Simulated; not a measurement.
The structure below was handed to an optimiser as a first guess. [GaH2]+, start shape: bent 90.

```xyz
3

Ga     0.0000     0.0000    -0.7186
H      1.0779     0.0000     0.3593
H     -1.0779     0.0000     0.3593
```
Charge +1, spin multiplicity 1.

The numbers are results of frozen-core CCSD(T)/def2-TZVP, restricted, not measurements.

After 7 energy evaluations the energy has fallen by 54.5 kcal/mol and the intended bonds are there, in a shape that is linear. The end point (D∞h): minimum.

Final distances Ga1–H2 1.528 Å, Ga1–H3 1.528 Å; angles at Ga1 180°.

Bonds are judged by distance (1.2 times the sum of covalent radii, 1.32 for bridging hydrogen, 1.5 where pieces are held stiffly; atoms across a flat four-ring of two O, N, S or halogen bridges, and doubly bridged s-block atoms, are not joined).
